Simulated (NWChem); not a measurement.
```csv
,SMILES,formula,geometry optimised at
A,[Cl][Ta]([Cl])([NH2])=[O],TaNH2OCl2,PBE0/def2-SVP
B,BrC1CC1,C3H5Br,PBE0/def2-SVP
C,[CH3][Sn][Br],"CH3BrSn, singlet",PBE0/def2-SVP
D,CC(C)(C)[AsH2],C4H11As,PBE0/def2-SVP
```

Q: Rank by dipole moment, lowest first, as NWChem gives it at SCAN/def2-SVP; def2 core potentials past Kr. Flexible species stand in one conformer each, which need not be the lowest.

A: D (1.16 D), B (1.87 D), C (2.76 D), A (3.79 D)
